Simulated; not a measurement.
C13H17LaN2⁺, that is LaCp2(fmdMe) with one electron fewer. The state is a doublet with charge 1. Geometry r2SCAN-D4/def2-SVP; atoms count from 1.

```csv
atom,x (Å),y (Å),z (Å)
La1,-0.298,0.593,0.481
C2,-1.356,-1.760,1.617
C3,-2.270,-0.746,1.993
C4,-1.608,0.121,2.914
C5,-0.288,-0.364,3.105
C6,-0.122,-1.516,2.291
H7,-1.576,-2.608,0.966
H8,-3.317,-0.680,1.689
H9,-2.060,0.969,3.435
H10,0.457,0.055,3.784
H11,0.767,-2.149,2.256
C12,1.597,2.227,-0.862
C13,2.309,1.063,-0.477
C14,2.402,1.049,0.947
C15,1.752,2.213,1.439
C16,1.260,2.943,0.321
H17,1.405,2.555,-1.886
H18,2.768,0.340,-1.154
H19,2.937,0.312,1.551
H20,1.697,2.525,2.485
H21,0.755,3.912,0.362
N22,0.212,-1.273,-1.242
C23,0.990,-2.468,-1.391
C24,-0.590,-0.884,-2.233
N25,-1.303,0.212,-2.024
C26,-2.186,0.681,-3.053
H27,2.051,-2.247,-1.180
H28,0.899,-2.930,-2.388
H29,0.681,-3.200,-0.622
H30,-0.651,-1.451,-3.184
H31,-3.216,0.736,-2.656
H32,-2.179,0.054,-3.960
H33,-1.916,1.717,-3.321
```

In the def2 sets La takes a core potential; there is no spin–orbit coupling. Single mean-field runs in def2-TZVP are fitted with def2-universal-jkfit. No other spin state of charge 1 was run.

Problem. Estimate the Mulliken populations of the heavy atoms from the PBE0/def2-TZVP orbitals of the program.

Solution. 
```tsv
atom	charge (e)	spin (α − β)	d electrons
La1	1.15	-0.03	1.28
C2	-0.19	0.00	–
C3	-0.21	0.00	–
C4	-0.22	0.01	–
C5	-0.19	0.00	–
C6	-0.20	0.01	–
C12	-0.18	-0.01	–
C13	-0.20	0.01	–
C14	-0.19	0.02	–
C15	-0.21	0.00	–
C16	-0.22	0.03	–
N22	-0.19	0.56	–
C23	-0.31	-0.03	–
C24	0.12	-0.23	–
N25	-0.23	0.53	–
C26	-0.31	-0.03	–
```
Mulliken values and Mayer orders depend strongly on the basis.

Problem. Where does the spin sit?

Solution. Summed by element: La -0.03, C -0.22, H 0.16, N 1.09, of 1 unpaired in all. Largest on single atoms: N22 0.56, N25 0.53, C24 -0.23.

Problem. And the Mayer bond orders between bonded heavy atoms (over 0.3)?

Solution. La1–N22 0.34 (2.59 Å); C2–C3 1.28 (1.42 Å); C2–C6 1.23 (1.43 Å); C3–C4 1.25 (1.43 Å); C4–C5 1.27 (1.42 Å); C5–C6 1.27 (1.42 Å); C12–C13 1.26 (1.42 Å); C12–C16 1.27 (1.42 Å); C13–C14 1.25 (1.43 Å); C14–C15 1.26 (1.42 Å); C15–C16 1.27 (1.42 Å); N22–C23 0.96 (1.43 Å); N22–C24 1.35 (1.33 Å); C24–N25 1.38 (1.32 Å); N25–C26 0.97 (1.43 Å).
